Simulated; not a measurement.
A set of 12 reactions (group exchange), with CCSD(T)/CBS values in kJ/mol:

```
                                                           reaction     ΔE
            `C#C[SiH2][Te]C` + `CC=N` → `C[Te]C(C)=N` + `C#C[SiH3]`   73.8
    `C=N[C](=C)[GeH3]` + `CN(C)BF` → `C[N]([GeH3])BF` + `C=NC(=C)C`  -51.3
`C[Se][SiH2][Se]C` + `[F][GeH3]` → `C[Se][GeH2][F]` + `C[Se][SiH3]`    2.4
                             `CSB(C)Br` + `CF` → `CB(Br)CF` + CH₃SH   89.9
     `[CH3][GeH]([OH])[SeH]` + BH₃ → `[BH2][GeH]([CH3])[OH]` + H₂Se   83.7
     `[OH][GeH]1[O][SiH2]1` + `CF` → `F[CH2][GeH]1[O][SiH2]1` + H₂O   59.0
                `COB(C)[SeH]` + `OC1CC1` → `OC1([SeH])CC1` + `CBOC`  101.8
       `[CH3][InH][PH2]` + `[GaH3]` → `[PH2][GaH2]` + `[CH3][InH2]`    8.3
                   `C[Si](F)(Cl)C#N` + CH₄ → `C[Si](C)(F)C#N` + HCl   93.9
      `C#CC[SiH2]F` + `N#C[SiH2]CF` → `FC[SiH2][SiH2]F` + `C#CCC#N`   83.9
                    `C#C[SiH2][Te]C` + CH₄ → `C[Te]C` + `C#C[SiH3]`  100.2
              `C[SiH2][Se]C=O` + GeH₄ → `O=C[Se][GeH3]` + `C[SiH3]`   -1.0
```

Program: an electronic-structure code. Geometries: PBE0-D4/def2-TZVP. ΔE: electronic, gas phase. CCSD(T)/CBS is the MP2 limit (def2-TZVPP, def2-QZVPP) plus CCSD(T) − MP2 in def2-TZVPP, frozen cores. This one scheme is used for every species. DFT in def2-TZVPP. Elements past krypton have def2 core potentials. For Br, Ga, Ge, In, Se, Te outer-core shells are correlated without core-valence functions, which leaves a few kJ/mol of doubt a bond. Scalar relativity is left out up to krypton. One conformer a species, not always the lowest.

(1) Give the mean, mean absolute and largest difference (level minus CCSD(T)/CBS, kJ/mol) for: r2SCAN-D4, PBE0-D4, ωB97M-V, PBE, r2SCAN, PBE0, HF/def2-TZVPP, MP2/def2-TZVPP, SCS-MP2/def2-TZVPP, HF/def2-QZVPP, SCS-MP2/def2-QZVPP, HF/CBS(def2), MP2/CBS(def2), CCSD/CBS(def2). (Best estimate.)

The largest T1 diagnostic in the set is 0.014, for `[OH][GeH]1[O][SiH2]1` (customary mark 0.02).

CCSD(T)/CBS is a level of theory with its own doubt, and the functionals carry their triple-zeta basis error, so these figures describe this set and don't rank the functionals.

## Answers

(1) The program gave:
```
             level  mean  mean absolute  largest
         r2SCAN-D4   0.3            2.9      6.2
           PBE0-D4  -0.3            3.1    -14.6
           ωB97M-V  -0.7            2.6     -7.3
               PBE  -3.2            4.7    -18.7
            r2SCAN  -0.1            2.9      5.5
              PBE0  -1.5            3.4    -14.5
     HF/def2-TZVPP  -0.3            9.1     21.2
    MP2/def2-TZVPP   2.5            4.5      9.9
SCS-MP2/def2-TZVPP   0.5            4.4      9.9
     HF/def2-QZVPP  -0.2            9.2     22.2
SCS-MP2/def2-QZVPP   1.4            3.9      8.4
      HF/CBS(def2)  -0.2            9.2     22.3
     MP2/CBS(def2)   4.0            4.6     10.5
    CCSD/CBS(def2)  -0.6            1.6     -4.7
```

Wall-clock times of runs on species here (2 to 13 atoms): PBE0-D4/def2-TZVPP single point (44 runs), 0.2 to 19 s each on 2 to 4 threads, plus one NVIDIA H100 GPU for one of the runs; B97M-V/def2-TZVPP single point (29 runs), 0.55 to 22 s each on 2 to 4 threads; CCSD(T)/def2-QZVPP single point (9 runs), 0.95 to 33 s each on 2 to 4 threads; MP2/def2-QZVPP single point (34 runs), 4.9 s to 2.2 min each on 2 to 4 threads, plus one NVIDIA H100 GPU for 2 of the runs; PBE0-D4/def2-TZVP relaxation (44 runs), 0.65 s to 2.2 min each on 2 to 4 threads, plus one NVIDIA H100 GPU for 2 of the runs; CCSD(T)/def2-TZVPP single point (44 runs), 0.25 s to 16 min each on 2 to 4 threads, plus one NVIDIA H100 GPU for 2 of the runs. They ran on various AMD EPYC, Arm Neoverse and Intel Xeon processors (where recorded). Some hosts and some GPUs were shared, so the times are rough. The program was a development build.
